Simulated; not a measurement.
Reactions of C2H7NOSi, SMILES `C[SiH2]C(=N)O`.

Calculated with an electronic-structure code (gas phase, PBE0-D4/def2-TZVP geometries, no zero-point term in ΔE). CCSD(T)/CBS is the MP2 limit (def2-TZVPP, def2-QZVPP) plus CCSD(T) − MP2 in def2-TZVPP, frozen cores. This one scheme is used for every species. DFT in def2-TZVPP. Triplets are unrestricted, without spin–orbit coupling. For Ga, Se outer-core shells are correlated without core-valence functions, which leaves a few kJ/mol of doubt a bond. Scalar relativity is left out up to krypton. Each species was taken in one conformer, which may not be the lowest.

```
                                                                     reaction  HF/CBS(def2) (kcal/mol)  ωB97M-V (kcal/mol)
                         `C[SiH2]C(=N)O` → `[CH2]` (triplet) + `N=C(O)[SiH3]`                     79.0               116.1
                                `C[SiH2]C(=N)O` + NH₃ → `C[SiH2]C(=N)N` + H₂O                      2.5                 1.7
                      `C[SiH2]C(=N)O` + `O[SiH3]` → `C[SiH2]O[SiH3]` + `N=CO`                    -35.4               -28.4
                                  `C[SiH2]C(=N)O` + H–F → `C[SiH2]F` + `N=CO`                    -42.5               -35.0
                            `C[SiH2]C(=N)O` + `OBF` → `C[SiH2]BO` + `N=C(O)F`                     51.3                50.9
`C[SiH2]C(=N)O` + `[SiH3][CH2][GaH2]` → `C[SiH2][CH2][GaH2]` + `N=C(O)[SiH3]`                      0.9                 0.8
                                             `C[SiH2]C(=N)O` → `CN1[SiH2]C1O`                     39.6                34.9
                           `C[SiH2]C(=N)O` + H₂Se → `N=C(O)[SiH2][SeH]` + CH₄                    -11.4               -11.1
                                        `C[SiH2]C(=N)O` → `C[Si@H]1O[C@@H]1N`                      8.2                 2.4
                                             `C[SiH2]C(=N)O` → `NC1CO[SiH2]1`                      4.4                 3.6
```

(1) Give the CCSD(T)/CBS values in the same order. (An estimate is asked.)

Largest T1 diagnostic: 0.014, for `N=C(O)[SiH3]`.

Results:

(1) The program gave: 115.2, 0.8, -28.5, -33.9, 52.7, 0.6, 34.9, -12.2, 2.3, 3.3 kcal/mol.

Wall times of runs on species here (2 to 13 atoms): PBE0-D4/def2-TZVPP single point (22 runs), 0.15 to 7 s each on 2 to 4 threads; wB97M-V/def2-TZVPP single point (22 runs), 0.55 to 23 s each on 2 to 4 threads; CCSD(T)/def2-TZVPP single point (22 runs), 0.25 s to 7.1 min each on 2 to 4 threads, plus one NVIDIA H100 GPU for 2 of the runs; PBE0-D4/def2-TZVP vibrational analysis (19 runs), 0.8 s to 6.1 min each on 2 to 4 threads. They ran on various AMD EPYC, Arm Neoverse and Intel Xeon processors (where recorded). Some hosts and some GPUs were shared with other jobs. The program was a development build.
